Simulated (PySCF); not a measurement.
Calculation: PBE-D3(BJ)/def2-TZVP // B3LYP-D3(BJ)/def2-SVP in PySCF 2.14.0. Gas-phase values, no solvent. One relaxed conformer stands for a flexible species; it need not be the lowest. Excitations are Tamm–Dancoff values on a coarser integration grid. The basis has no diffuse functions, so Rydberg states are missing or too high.

Reference species (SMILES): `Bc1cc(F)co1` (neutral, multiplicity 1).

LUMO: -3.04 eV
S1 oscillator strength: 0.203
brightest of the four lowest singlets (TDA): 5.32 eV

Changed species: `c1(F)c(B)cco1`.

Q: Predict the effect on the LUMO, S1 oscillator strength and brightest of the four lowest singlets (TDA).

A: the LUMO increases by 0.39 eV, to -2.65 eV; the S1 oscillator strength falls by 0.153, to 0.050; the brightest of the four lowest singlets (TDA) rises by 0.57 eV, to 5.89 eV.
